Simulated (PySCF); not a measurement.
## How methods differ on the ionisation energy of U⁵⁰⁺

U⁵⁰⁺ [Kr] 4d6 [4d3/2^4 4d5/2^2, M_J = 4] → U⁵¹⁺ [Kr] 4d5 [4d3/2^4 4d5/2^1, M_J = 5/2], as a difference of total energies. All numbers are calculated (PySCF 2.14, the two-component X2C-1e Hamiltonian, in an uncontracted even-tempered set (16 s from 7.4 bohr⁻², ratio 2.8; 14 p from 9.6 bohr⁻², ratio 2.8; 9 d from 9.6 bohr⁻², ratio 2.8; 3 f from 39 bohr⁻², ratio 3)). Correlated levels: [Ar] 3d10 frozen; the 90 highest virtual spinors dropped. "Screened" scales the spin-orbit matrix elements by Boettger's factors to mimic the two-electron term; Breit and QED terms are absent.

```json
{"method": "GHF (spin-free)", "ionisation energy (eV)": "2881.4"}
{"method": "GMP2 (spin-free)", "ionisation energy (eV)": "2881.7"}
{"method": "GHF (screened spin-orbit)", "ionisation energy (eV)": "2866.9"}
{"method": "GMP2 (screened spin-orbit)", "ionisation energy (eV)": "2866.6"}
```

Breit and QED terms and the two-electron picture change are absent.

The spin-free rows relax to the high-spin LS determinant and lack the spin-orbit shift.

The labels give the starting determinants; with spin-orbit coupling the two ends relaxed to ⟨J²⟩ = 20.00, ⟨L²⟩ = 13.65, ⟨S²⟩ = 2.89 and ⟨J²⟩ = 8.75, ⟨L²⟩ = 7.08, ⟨S²⟩ = 2.79.

For comparison: 2867 ± 4 eV (theoretical estimate listed by NIST; NIST Atomic Spectra Database, ionization energies).
